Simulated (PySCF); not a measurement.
# Spin–spin coupling constants

Bonds: Cu1-N2 1.970 Å, Cu1-Se6 2.246 Å, Se6-C7 1.967 Å. N2 carries H3, H4, H5; C7 carries H8, H9, H10.

Method: PBE/pcJ-1 (pcSseg-1 on Cu, pcSseg-1 on Se) (spin–dipole term only in couplings to heteroatoms)//PBE0-D3(BJ)/def2-SVP, PySCF 2.14; isolated molecule, single conformer, non-relativistic. Couplings are averaged over pairs made equivalent by symmetry, fast rotation or ring inversion, so a value needn't be that of the named pair in this geometry, while other rotamers aren't included; one pair stands for each set, and the list holds those of at least 0.8 Hz over up to four bonds.

Isotopes: 13C, 1H, 15N.

| pair | bonds | J (Hz) |
| --- | --- | --- |
| N2, H3 | 1 | ? |
| C7, H8 | 1 | 132.7 |
| H3, H4 | 2 | ? |
| H8, H9 | 2 | -9.7 |

Estimate the withheld couplings, with signs.

Results:


- 1J(N2,H3) = -62.6 Hz (bond length 1.021 Å)
- 2J(H3,H4) = -9.8 Hz

Relativistic effects of the heavier atoms present are left out.

The PySCF run behind this (10 atoms in its input) needed 81 s of wall time on one thread of Intel Xeon at 2.5 GHz, with a peak memory of 0.68 GiB. The host was shared, so the time is rough.
